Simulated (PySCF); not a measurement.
**Structure elucidation problem**

Molecular formula: C$_{2}$H$_{7}$ClSi. Simulated spectra:

¹H NMR (300 MHz, computed): δ 5.31 (sept, 1H), 0.40 (d, 6H).

¹³C{¹H} NMR (computed): δ 2.5 (CH3, 2C).

Theory: NMR shieldings at B97-2/pcSseg-2/GIAO, PBE0-D3(BJ)/def2-TZVP geometry, in PySCF (one conformer, non-relativistic, rapidly exchanging positions averaged, in vacuum).

δ = σ(ref) − σ, references computed at the same level: ¹H (31.64 ppm), ¹³C (185.38 ppm) vs TMS.

Deduce the structure.

Answers


The formula gives 0 degrees of unsaturation. 1 carbon signal for 2 carbons: some carbons are equivalent by symmetry or fast rotation. Carbon types of the structure: 2 × CH3, leaving 1 H on heteroatoms. δC 2.5: methyl carbon bonded to Si; an electropositive neighbour leaves it electron-rich and shielded. δH 5.31: hydrogen on a silicon bonded to 2 C, Cl. δH 0.40: hydrogen on a methyl carbon bonded to Si; an electropositive neighbour shields it, as in TMS itself.

The compound is SMILES C[SiH](C)Cl.

Shifts are as computed. Against solution values, carbons near 30 ppm lie about +3 ppm off and those near 130 ppm about +7 ppm. Of 1211 compounds with measured shifts, 218 miss one by over three times the rms of a fit or turn the order of signals round; such compounds aren't used in these exercises. No couplings were computed; multiplicities are counted from neighbouring protons, with m where these are inequivalent, close in shift, in a saturated or five-membered ring or joined by F or P, and br s for small geminal =CH2 splittings.

Cost: the B97-2/pcSseg-2 NMR shielding run behind this (11 atoms in its input) took 18 s of wall time on one thread of Arm Neoverse V2, with a peak memory of 0.94 GiB. The host was shared, so the time is rough.
